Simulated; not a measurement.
Coupled-cluster diagnostics for fac-W(N2)3(CO)3 (WC₃N₆O₃).

Geometry of the singlet (PBE-D4/def2-SVP):

Cartesian coordinates in Å:
```
W 0.006 -0.028 0.000
N -0.881 1.105 1.565
N -1.350 1.705 2.396
C 0.850 -1.093 -1.496
O 1.335 -1.716 -2.351
N 1.415 1.542 -0.262
N 2.163 2.373 -0.401
C -1.346 -1.510 0.251
O -2.115 -2.371 0.394
N -1.276 0.969 -1.372
N -1.955 1.497 -2.100
C 1.227 -0.963 1.312
O 1.928 -1.511 2.062
```

In the def2 sets W takes a core potential; there is no spin–orbit coupling. Correlated methods freeze 12 core orbitals; core or outer-core shells of W are correlated, in sets that lack core-valence functions. The name describes the singlet; other states may take another shape.

Geometry of the charge 0 triplet (PBE-D4/def2-SVP):

```xyz
13

W    -0.3048    0.1297   -0.1708
N    -1.3595   -1.4202    0.7968
N    -1.8862   -2.2868    1.3036
C     1.1298    1.3310   -0.9570
O     1.9669    1.9961   -1.4175
N     0.1969   -1.2610   -1.6734
N     0.4736   -2.0442   -2.4450
C    -0.4513    1.1638    1.5724
O    -0.5373    1.7303    2.5858
N     1.9797   -1.5725    1.1193
N     2.8837   -1.2192    1.6701
C    -1.6590    1.3531   -0.9663
O    -2.4325    2.1000   -1.4179
```

Q: Estimate the CCSD(T) correlation energy, the shares of MP2 and (T), T1 and the reference's ⟨S²⟩ for: charge 0, singlet, own geometry in def2-SVP; charge 0, triplet, own geometry in def2-SVP; and the rough time on 2 threads of AMD EPYC 7R13 on a shared host and a share (18 GiB) of an NVIDIA H100 80GB HBM3.

A: 
```
                          state     basis  correlation (eV)  MP2 share (%)  (T) share (%)     T1  ⟨S²⟩ (pure)  wall time            remarks
charge 0, singlet, own geometry  def2-SVP           -63.515           98.9            5.0  0.020  0.00 (0.00)       10 s                  –
charge 0, triplet, own geometry  def2-SVP           -62.414           96.3            4.7  0.033  2.39 (2.00)       37 s  spin-contaminated
```
Customary marks for T1 are 0.02 (closed shells), 0.045 (open shells) and about 0.05 (3d metals). T1 exceeds 0.02 in 1 of 2 rows and 0.045 in 0; the higher it lies, the less the single-reference result can be trusted.
